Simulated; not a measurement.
All-electron atom: the vanadium ion V3+ in [Ne] 3s2 3p4 3d2 4s2 (not the ground configuration). Calculated with a radial shooting solver on a logarithmic mesh with Libxc functionals: non-relativistic Kohn-Sham, exchange-only B88, spin-polarised, spherical densities, point nucleus; open shells are filled with parallel spins first.

Unscreened Slater integrals over Kohn-Sham orbitals (cm^-1). They are taken over the spin-up orbitals. Empty in this configuration: 4p.

F0(4s,4s): 85426
F0(4s,3d): 106380
G2(4s,3d): 11780
F0(4s,3p): 107500
G1(4s,3p): 8949.4
F0(4s,3s): 107980
G0(4s,3s): 6540.5
F0(4s,4p): 80768
G1(4s,4p): 54591
F0(3d,3d): 195850
F2(3d,3d): 95306
F4(3d,3d): 60311
F0(3d,3p): 201360
F2(3d,3p): 98564
G1(3d,3p): 120770
G3(3d,3p): 74873
F0(3d,3s): 204800
G2(3d,3s): 93227
F0(3d,4p): 97521
F2(3d,4p): 25906
G1(3d,4p): 9216.1
G3(3d,4p): 8720.4
F0(3p,3p): 208770
F2(3p,3p): 105700
F0(3p,3s): 212260
G1(3p,3s): 141500
F0(3p,4p): 98463
F2(3p,4p): 24289
G0(3p,4p): 6338.2
G2(3p,4p): 7611.5
F0(3s,3s): 216080
F0(3s,4p): 98846
G1(3s,4p): 7375.7
F0(4p,4p): 76934
F2(4p,4p): 40977

Derived for the open shells (J is the average intra-shell exchange parameter used in DFT+U). 3p: J = F2/5 = 21140 cm^-1; in LS coupling 1D lies 6 F2/25 = 25370 cm^-1 above 3P. 3d: Racah B = F2/49 - 5 F4/441 = 1261 cm^-1, C = 35 F4/441 = 4787 cm^-1, C/B = 3.80, F4/F2 = 0.633, J = (F2 + F4)/14 = 11120 cm^-1.

Timing: the calculation behind this took 0.18 s of wall time on one thread (processor not recorded).
